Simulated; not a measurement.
Stepwise reaction of `C[NH][Ga]([CH3])[CH3]` with hydrogen, as a gas-phase model of exchange steps in deposition or etching. ΔE in kJ/mol; ΔG adds harmonic PBE0-D4 terms to CCSD(T)/CBS, at 1 bar.

Program: an electronic-structure code. Geometries: PBE0-D4/def2-TZVP. ΔE: electronic, gas phase. CCSD(T)/CBS is the MP2 limit (def2-TZVPP, def2-QZVPP) plus CCSD(T) − MP2 in def2-TZVPP, frozen cores. This one scheme is used for every species. Functionals use def2-TZVPP. B3LYP here is the variant with VWN-RPA as its local correlation; programs differ in this. For Ga outer-core shells are correlated without core-valence functions, which leaves a few kJ/mol of doubt a bond. Scalar relativity is left out up to krypton. Each species was taken in one conformer, which may not be the lowest.

```json
{"step": "1", "reaction": "`C[NH][Ga]([CH3])[CH3]` + H₂ → `C[NH][GaH][CH3]` + CH₄", "PBE-D4": "-35.5", "B3LYP-D4": "-39.6", "ωB97M-V": "-37.8", "CCSD(T)/CBS": "-31.6", "ΔG(600 K)": "-23.8"}
```

(1) Give the row of step 2, `C[NH][GaH][CH3]` + H₂ → `C[NH][GaH2]` + CH₄. (Estimate.)

(2) By hand: ΔE of the 2 steps together at CCSD(T)/CBS.

Results:

(1) The calculation gave: 
| step | reaction | PBE-D4 | B3LYP-D4 | ωB97M-V | CCSD(T)/CBS | ΔG(600 K) |
| --- | --- | --- | --- | --- | --- | --- |
| 2 | `C[NH][GaH][CH3]` + H₂ → `C[NH][GaH2]` + CH₄ | -34.6 | -39.0 | -37.3 | -30.9 | -16.7 |

(2) (-31.6) + (-30.9) = -62.5 kJ/mol, or -31.2 kJ/mol a step.

In ΔE the steps differ by no more than 0.7 kJ/mol. All are downhill at CCSD(T)/CBS. ΔG lies between -23.8 and -16.7 kJ/mol a step. PBE-D4 differs from CCSD(T)/CBS by -3.9 to -3.7 kJ/mol a step. Only this route is followed, and other bonds may react first. Isolated molecules leave out the surface, adducts and barriers. Largest T1 diagnostic: 0.015.

Wall-clock times of runs on species here (2 to 15 atoms): PBE-D4/def2-TZVPP single point (5 runs), 0.1 to 3.3 s each on 2 to 4 threads, plus one NVIDIA H100 GPU for one of the runs; PBE0-D4/def2-TZVP vibrational analysis (5 runs), 0.15 s to 2.4 min each on 2 to 4 threads, plus one NVIDIA H100 GPU for one of the runs. They ran on various AMD EPYC and Arm Neoverse processors (where recorded). Some hosts and some GPUs were shared, so the times are rough. The program was a development build.
